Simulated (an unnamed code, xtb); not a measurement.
Molecule: MnO, net charge 0, sextet state. The spin state was set by rule; other spins were not relaxed. SMILES: [O]=[Mn]

Atoms: Mn1, O2. Bonds: Mn1-O2.

Optimised bond lengths (Å) and angles (degrees) at several levels: GFN-FF with xtb; GFN2-xTB with xtb; HF/def2-TZVP with the unnamed code; SVWN5/def2-TZVP with the unnamed code; PBE/def2-TZVP with the unnamed code; r2SCAN/def2-TZVP with the unnamed code; wB97X-V/def2-TZVP with the unnamed code.

```
coordinate  GFN-FF  GFN2-xTB  HF/def2-TZVP  SVWN5/def2-TZVP  PBE/def2-TZVP  r2SCAN/def2-TZVP  wB97X-V/def2-TZVP
----------  ------  --------  ------------  ---------------  -------------  ----------------  -----------------
Mn1-O2       1.575     1.606         1.942            1.600          1.624                 …              1.615
```

The HF and DFT runs are spin-unrestricted. The HF solution is strongly spin-contaminated (⟨S²⟩ = 9.74, against about 8.8 with the four functionals).

Question: Complete the blanks.

Answer: 
- Mn1-O2, r2SCAN/def2-TZVP: 1.618
